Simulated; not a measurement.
The gradient vanishes at this geometry of ZrH4.

```xyz
5

Zr     0.0000     0.0000     0.0000
H      1.9287     0.0000     0.0000
H      0.0000     1.9287     0.0000
H     -1.9287     0.0000     0.0000
H      0.0000    -1.9287     0.0000
```
Charge 0, spin multiplicity 1.

### Question
Minimum or saddle, according to Hartree-Fock/def2-TZVP with def2 ECPs, restricted as run?

### Answer
Saddle of order 4, 1012i, 653i, 505i, 505i cm⁻¹. Vibrational wavenumbers (cm⁻¹): 1012i, 653i, 505i, 505i, 757, 1506 (the lowest ones). The lowest imaginary mode moves mainly H2, H3, H4, H5. Stepping along it and relaxing lowers the energy by 56.9 kcal/mol: the bonds are kept, in a shape that is tetrahedral (that point against this one: H–Zr 1.86 against 1.93 Å; sorted bond angles differing by up to 71°), and the point group is then Td (minimum).
